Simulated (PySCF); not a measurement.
HS, charge -1, singlet, at a GFN2-xTB geometry (a state made from the parent by changing its charge) (in this run its highest filled SCF level lies above zero, so its values depend strongly on the basis, on diffuse functions most of all); B3LYP/cc-pVTZ in PySCF.

PySCF was given this input:
```python
from pyscf import gto, scf, dft

mol = gto.M(
    atom='''
S    -0.000000   -0.000000   -0.078642
H     0.000000    0.000000    1.258277
''',
    basis='cc-pvtz',
    charge=-1,
    spin=0,
    verbose=4,
)

mf = dft.RKS(mol)
mf.xc = 'b3lyp'
mf.kernel()
mf.analyze()
```

It wrote (shortened):

```
PySCF version 2.14.0

[INPUT] verbose = 4
[INPUT] num. atoms = 2
[INPUT] num. electrons = 18
[INPUT] charge = -1
[INPUT] spin (= nelec alpha-beta = 2S) = 0
[INPUT] symmetry False subgroup None
[INPUT] Mole.unit = angstrom
[INPUT] Symbol           X                Y                Z      unit          X                Y                Z       unit  Magmom
[INPUT]  1 S      0.000000000000   0.000000000000  -0.078642000000 AA    0.000000000000   0.000000000000  -0.148611841888 Bohr   0.0
[INPUT]  2 H      0.000000000000   0.000000000000   1.258277000000 AA    0.000000000000   0.000000000000   2.377798918839 Bohr   0.0

nuclear repulsion = 6.3330952546265
number of shells = 15
number of NR pGTOs = 75
number of NR cGTOs = 48
basis = cc-pvtz
ecp = {}

******** <class 'pyscf.dft.rks.RKS'> ********
method = RKS
initial guess = minao
damping factor = 0
level_shift factor = 0
DIIS = <class 'pyscf.scf.diis.CDIIS'>
diis_start_cycle = 1
diis_space = 8
diis_damp = 0
SCF conv_tol = 1e-09
SCF conv_tol_grad = None
SCF max_cycles = 50
direct_scf = True
direct_scf_tol = 1e-13
XC library pyscf.dft.libxc version 7.1.2
    S. Lehtola, C. Steigemann, M. J. T. Oliveira, and M. A. L. Marques,  SoftwareX 7, 1–5 (2018)
XC functionals = b3lyp
    P. J. Stephens, F. J. Devlin, C. F. Chabalowski, and M. J. Frisch,  J. Phys. Chem. 98, 11623 (1994)
radial grids:
    Treutler-Ahlrichs [JCP 102, 346 (1995); DOI:10.1063/1.469408] (M4) radial grids

becke partition: Becke, JCP 88, 2547 (1988); DOI:10.1063/1.454033
pruning grids: <function nwchem_prune>
grids dens level: 3
symmetrized grids: False
atomic radii adjust function: <function treutler_atomic_radii_adjust>
small_rho_cutoff = 0
Set gradient conv threshold to 3.16228e-05
Initial guess from minao.
tot grids = 28688
init E= -398.692029357835
  HOMO = -0.28288805456057  LUMO = -0.00160179156729612  gap/eV = 7.65419
cycle= 1 E= -398.786966120384  delta_E= -0.0949  |g|= 0.411  |ddm|= 0.826
  HOMO = 0.132094901374715  LUMO = 0.285714447854954  gap/eV = 4.18020
cycle= 2 E= -398.77569078997  delta_E= 0.0113  |g|= 0.508  |ddm|= 1.26
  HOMO = 0.0431044857513158  LUMO = 0.259669343161097  gap/eV = 5.89303
cycle= 3 E= -398.852467207822  delta_E= -0.0768  |g|= 0.0265  |ddm|= 0.611
  HOMO = 0.0355431335745437  LUMO = 0.255492727884041  gap/eV = 5.98513
cycle= 4 E= -398.852656537737  delta_E= -0.000189  |g|= 0.00973  |ddm|= 0.0303
  HOMO = 0.0352892755203473  LUMO = 0.256013452790351  gap/eV = 6.00621
cycle= 5 E= -398.852689415549  delta_E= -3.29e-05  |g|= 0.00123  |ddm|= 0.00887
  HOMO = 0.0349334906797872  LUMO = 0.255782195337356  gap/eV = 6.00960
cycle= 6 E= -398.852689885699  delta_E= -4.7e-07  |g|= 4.28e-05  |ddm|= 0.00117
  HOMO = 0.0349301623963544  LUMO = 0.255787561283196  gap/eV = 6.00984
cycle= 7 E= -398.852689886403  delta_E= -7.04e-10  |g|= 5.05e-06  |ddm|= 4.6e-05
  HOMO = 0.0349303496277083  LUMO = 0.25578602890523  gap/eV = 6.00979
Extra cycle  E= -398.852689886409  delta_E= -5.68e-12  |g|= 4.27e-06  |ddm|= 1.34e-05
converged SCF energy = -398.852689886409
**** SCF Summaries ****
Total Energy =                        -398.852689886409166
Nuclear Repulsion Energy =               6.333095254626495
One-electron Energy =                 -568.652221633995396
Two-electron Energy =                  163.466436492959758
Two-electron Coulomb Energy =          189.739734611613528
DFT Exchange-Correlation Energy =      -26.273298118653774
HOMO-LUMO gap [eV] =                     6.009789143529955
**** MO energy ****
MO #1   energy= -88.5607739208676  occ= 2
MO #2   energy= -7.61523978729713  occ= 2
MO #3   energy= -5.58013673939185  occ= 2
MO #4   energy= -5.57298641196838  occ= 2
MO #5   energy= -5.57298641196836  occ= 2
MO #6   energy= -0.396986856171701 occ= 2
MO #7   energy= -0.102922128751735 occ= 2
MO #8   energy= 0.0349303496276982 occ= 2
MO #9   energy= 0.0349303496277083 occ= 2
MO #10  energy= 0.25578602890523   occ= 0
MO #11  energy= 0.427743458266537  occ= 0
MO #12  energy= 0.549405410554422  occ= 0
MO #13  energy= 0.549405410554428  occ= 0
MO #14  energy= 0.556859662181834  occ= 0
MO #15  energy= 0.6185878033276    occ= 0
MO #16  energy= 0.618587803327608  occ= 0
MO #17  energy= 0.669782119061146  occ= 0
 ** Mulliken pop on meta-lowdin orthogonal AOs  **
 ** Mulliken pop  **
 ** Mulliken atomic charges  **
charge of    0S =     -1.02354
charge of    1H =      0.02354

WARN: System has nonzero charge -1; the dipole moment is origin-dependent.
Location of origin: [0. 0. 0.]

Dipole moment(X, Y, Z, Debye): -0.00000, -0.00000,  0.62877
```
